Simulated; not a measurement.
Reactions of `C=[N][AlH][SiH3]`.

Isolated molecules relaxed with PBE0-D4/def2-TZVP; ΔE leaves out vibrations. CCSD(T)/CBS adds triple-zeta CCSD(T) − MP2 to the extrapolated MP2 energy (def2 sets, frozen cores). This one scheme is used for every species. Double bonds are as drawn, so ΔE can hold a change between cis and trans. DFT in def2-TZVPP. For Br, Ga, Se outer-core shells are correlated without core-valence functions, which leaves a few kJ/mol of doubt a bond. Scalar relativity is left out up to krypton. One conformer a species, not always the lowest. Close contacts that the SMILES don't draw, and that count in the energies: N···B 1.97 Å in `B/C=N\BF`; N···B 1.76 Å in `B/C=[N]\[AlH][SiH3]`; H···Al 2.01 Å in `[AlH2][S][AlH][SiH3]`.

| reaction | ωB97M-V (kJ/mol) | PBE0-D4 (kJ/mol) | MP2/CBS(def2) (kJ/mol) | r2SCAN-D4 (kJ/mol) | CCSD(T)/CBS(def2) (kJ/mol) |
| --- | --- | --- | --- | --- | --- |
| `C=[N][AlH][SiH3]` + `CNB(F)S` → `CNB(F)[SiH3]` + `C=[N][AlH][SH]` | -31 | -22 | -33 | -24 | -29 |
| `C=[N][AlH][SiH3]` + H₂O → `[OH][AlH][SiH3]` + `C=N` | -57 | -50 | -55 | -52 | -56 |
| `C=[N][AlH][SiH3]` + `[SiH3]/C=C/Br` → `C=[N][Al]([SiH3])[SiH3]` + `C=CBr` | -2 | -16 | 2 | -10 | -7 |
| `C=[N][AlH][SiH3]` + `B/C=N\BF` → `B/C=[N]\[AlH][SiH3]` + `C=NBF` | -37 | -41 | -39 | -37 | -35 |
| `C=[N][AlH][SiH3]` + `[AlH2][SH]` → `[AlH2][S][AlH][SiH3]` + `C=N` | -48 | -56 | -53 | -48 | -51 |
| `C=[N][AlH][SiH3]` + `[SiH3]C[SeH]` → `[SiH3]C[Se][SiH3]` + `C=[N][AlH2]` | -52 | -41 | -62 | -44 | -50 |
| `C=[N][AlH][SiH3]` + `[CH3][GaH][SH]` → `[CH3][Ga]([SiH3])[SH]` + `C=[N][AlH2]` | -14 | -9 | -17 | -10 | -13 |
| `C=[N][AlH][SiH3]` + `N[SiH](N)N` → `N[SiH](N)[SiH3]` + `C=[N][AlH][NH2]` | 1 | 3 | -2 | 1 | 1 |
| `C=[N][AlH][SiH3]` + `NC(O)O[SiH3]` → `C=[N][AlH][NH2]` + `OC([SiH3])O[SiH3]` | -78 | -58 | -88 | -68 | -76 |

Largest T1 diagnostic: 0.016, for `B/C=[N]\[AlH][SiH3]`.

Wall times of runs on species here (3 to 13 atoms): PBE0-D4/def2-TZVPP single point (25 runs), 0.2 to 8.5 s each; r2SCAN-D4/def2-TZVPP single point (25 runs), 0.45 to 13 s each; B97M-V/def2-TZVPP single point (17 runs), 0.55 to 20 s each; PBE0-D4/def2-TZVP relaxation (25 runs), 0.8 s to 7.6 min each; CCSD(T)/def2-TZVPP single point (25 runs), 0.3 s to 10 min each; PBE0-D4/def2-TZVP vibrational analysis (17 runs), 0.8 s to 4.7 min each. They ran on 2 to 4 threads of various AMD EPYC, Arm Neoverse and Intel Xeon processors (where recorded). Some hosts were shared, and the program was a development build.
